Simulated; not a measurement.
Reactions of CH$_{8}$O$_{2}$Si$_{2}$, SMILES `C[SiH](O)[SiH2]O`.

Calculated with an electronic-structure code (gas phase, PBE0-D4/def2-TZVP geometries, no zero-point term in ΔE). CCSD(T)/CBS adds triple-zeta CCSD(T) − MP2 to the extrapolated MP2 energy (def2 sets, frozen cores). This one scheme is used for every species. Elements past krypton have def2 core potentials. For Ge, Sn outer-core shells are correlated without core-valence functions, which leaves a few kJ/mol of doubt a bond. Scalar relativity is left out up to krypton. One conformer a species, not always the lowest.

Problem. Order these by ΔE at CCSD(T)/CBS, lowest first. (Best estimate.)
A. `C[SiH](O)[SiH2]O` + CH₃NH₂ → `CN[SiH2]O` + `C[SiH2]O`
B. `C[SiH](O)[SiH2]O` + `C[NH][SnH3]` → `C[SiH](O)[SiH3]` + `C[NH][SnH2][OH]`
C. `C[SiH](O)[SiH2]O` → `O[SiH2]C(O)[SiH3]`
D. `C[SiH](O)[SiH2]O` + `P[NH][ZnH]` → `C[SiH](O)P` + `O[SiH2][NH][ZnH]`
E. `C[SiH](O)[SiH2]O` + `C[O][Al]([F])[O]C` → `CO[SiH](O)[SiH2]O` + `C[O][Al]([CH3])[F]`
F. `C[SiH](O)[SiH2]O` + `[SiH3][GeH3]` → `O[SiH2][SiH2][GeH3]` + `C[SiH2]O`
G. `C[SiH](O)[SiH2]O` + H₂ → `C[SiH2]O` + `O[SiH3]`
H. `C[SiH](O)[SiH2]O` + `N[SiH](O)F` → `C[Si@H](O)N[Si@@H](O)F` + `O[SiH3]`

Solution. D (-143.6 kJ/mol), H (-97.0 kJ/mol), A (-80.8 kJ/mol), G (-30.2 kJ/mol), F (-12.7 kJ/mol), E (+12.7 kJ/mol), B (+44.9 kJ/mol), C (+195.9 kJ/mol).

Largest T1 diagnostic: 0.016, for `P[NH][ZnH]`.

Wall-clock times of runs on species here (2 to 15 atoms): PBE0-D4/def2-TZVP relaxation (20 runs), 0.15 to 76 s each on 2 to 4 threads, plus one NVIDIA H100 GPU for 2 of the runs; PBE0-D4/def2-TZVP vibrational analysis (12 runs), 0.15 s to 2.4 min each on 2 to 4 threads. They ran on various AMD EPYC and Arm Neoverse processors (where recorded). Some hosts and some GPUs were shared with other jobs. The program was a development build.
